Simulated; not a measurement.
Fl, configuration [Rn] 5f14 6d10 7s2 7p2 (a chosen configuration; the ground configuration is not known). Calculated with a radial shooting solver on a logarithmic mesh with Libxc functionals: non-relativistic Kohn-Sham, PBE, spin-polarised, spherical densities, point nucleus; open shells are filled with parallel spins first (spin-orbit coupling, left out, can overturn this in heavy ions); relativity is left out, which matters for an element this heavy.

Radial electron density D(r) = 4 pi r^2 rho(r):

```
   r/bohr * D(r) (the largest magnitude, 221, reaches the edge; | marks zero)
 0.001168 |   *
 0.001622 |     *
 0.002233 |         *
   0.0031 |               *
  0.00427 |                      *
 0.005927 |                              *
 0.008228 |                                   *
  0.01133 |                                    *
  0.01573 |                                  *
  0.02184 |                                     *
  0.03007 |                                                *
  0.04174 |                                                      *
  0.05795 |                                                 *
   0.0798 |                                                   *
   0.1108 |                                                      *
   0.1526 |                                          *
   0.2118 |                                            *
    0.294 |                              *
   0.4049 |                 *
    0.562 |                   *
   0.7802 |         *
    1.074 |     *
    1.492 |  *
     2.07 |*
    2.851 |*
    3.958 *
    5.451 *
    7.567 *
     10.5 *
```

D(r) has 5 maxima, at r = 0.0100, 0.0411, 0.101, 0.219, 0.507 bohr, and minima at 0.0165, 0.0648, 0.168, 0.395 bohr, inside which lie 1.87, 11.35, 31.97, 61.97 electrons.

The calculation behind this needed 0.3 s of wall time on one thread (processor not recorded).
